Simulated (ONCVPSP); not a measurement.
# An odd input for ONCVPSP 4.0.1 (Ac (Z = 89))

Command:

```bash
oncvpsp.x < Ac.dat > Ac.out
```

Input:

```
# ATOM AND REFERENCE CONFIGURATION
# atsym  z   nc   nv     iexc    psfile
  Ac 89.00   13    4  -102130      upf
#
#   n    l    f
    1    0    2.00
    2    0    2.00
    2    1    6.00
    3    0    2.00
    3    1    6.00
    3    2   10.00
    4    0    2.00
    4    1    6.00
    4    2   10.00
    4    3   14.00
    5    0    2.00
    5    1    6.00
    5    2   10.00
    6    0    2.00
    6    1    6.00
    6    2    1.00
    7    0    2.00
#
# PSEUDOPOTENTIAL AND OPTIMIZATION
# lmax
    3
#
#   l,   rc,      ep,       ncon, nbas, qcut
    0    3.00    0.00    4    9    4.30
    1    2.05    0.00    4    9    4.80
    2    2.95    0.00    3    7    2.90
    3    3.25    0.03    7    8    3.80
#
# LOCAL POTENTIAL
# lloc, lpopt,  rc(5),   dvloc0
    4    4    1.95   -1.00
#
# VANDERBILT-KLEINMAN-BYLANDER PROJECTORs
# l, nproj, debl
    0    3    0.90
    1    1    2.80
    2    1    3.80
    3    3    3.10
#
# MODEL CORE CHARGE
# icmod, fcfact, rcfact
    3    3.00    1.45
#
# LOG DERIVATIVE ANALYSIS
# epsh1, epsh2, depsh
   -3.00    5.00    0.02
#
# OUTPUT GRID
# rlmax, drl
    6.00    0.01
#
# TEST CONFIGURATIONS
# ncnf
    4
# nvcnf
#   n    l    f
    4
    6    0    2.00
    6    1    6.00
    6    2    1.00
    7    0    1.00
#
    4
    6    0    2.00
    6    1    6.00
    6    2    1.00
    7    0    0.00
#
    4
    6    0    2.00
    6    1    6.00
    6    2    0.00
    7    0    0.00
#
    5
    6    0    2.00
    6    1    6.00
    6    2    0.00
    7    0    2.00
    7    1    1.00
#
```

This is an input that runs to its end, with one change: ncon of l = 3 set to 7. The unchanged file is no sound one. Note: no bound ghost flagged; GHOST(+) flagged for s at 101.1 eV, f at 535.8 eV.

**Question.** How does the run end?

**Answer.** The program refuses the input: "test_data: must have 3 <= ncon <= 5, l= 3".

```
ONCVPSP  (Optimized Norm-Conservinng Vanderbilt PSeudopotential)
scalar-relativistic version 4.0.1

test_data: must have 3 <= ncon <= 5, l=   3
test_data: must have ncon+2 <= nbas <= ncon+5, l=   3
ERROR: test_data found   2 ERROR; stopping
```
